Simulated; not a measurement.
A made-up structure of CH5B2Cl, closed shell:

```
9
angstrom
B 0.1080 -0.0680 0.6304
C -0.6541 1.1550 0.0484
B 0.5660 -0.9569 -0.5531
Cl -0.1367 -2.5361 -0.8230
H -0.1571 1.8229 -0.6078
H -1.6729 1.3294 0.2832
H 1.0931 0.3751 1.0251
H -0.4583 -0.6400 1.4518
H 1.3881 -0.6023 -1.3407
```

It is relaxed with PBE-D4/def2-SVP and then PBE0-D4/def2-TZVP. Atoms count as bonded within 1.22 times the sum of their covalent radii (H–H: 0.88 Å). The end point is not checked to be a true minimum.

Task: Does its bonding change? (Judge from chemistry; the calculation decides.)

Result: The calculation gives: Yes. Formed: C2–B3; broken: B1–B3.

Where it ends: The first stage lowers the energy by 2.73 eV in 30 steps. It ends as CH₅B₂Cl ([BH2][CH2][BH][Cl]):
```xyz
9
angstrom
B 0.1805 0.2088 1.3113
C -0.4294 0.4438 -0.0987
B 0.2519 -0.5359 -1.0868
Cl -0.6390 -1.8541 -1.8138
H -0.0316 1.4268 -0.4040
H -1.5175 0.4233 -0.1339
H 1.3538 0.3688 1.4865
H -0.4989 -0.1475 2.2288
H 1.4063 -0.4550 -1.3751
```

Labels in which every atom is bracketed show which atoms are joined, not bond orders.

For scale, one of the runs: PBE0-D4/def2-TZVP relaxation, 160 basis functions, launched by `dft run in.yaml --threads 2 --pin off --events-out ev --progress --plain --max-ram 4352MiB`. The run took about 31 s on 2 CPU threads of an Arm Neoverse V1 (shared host).
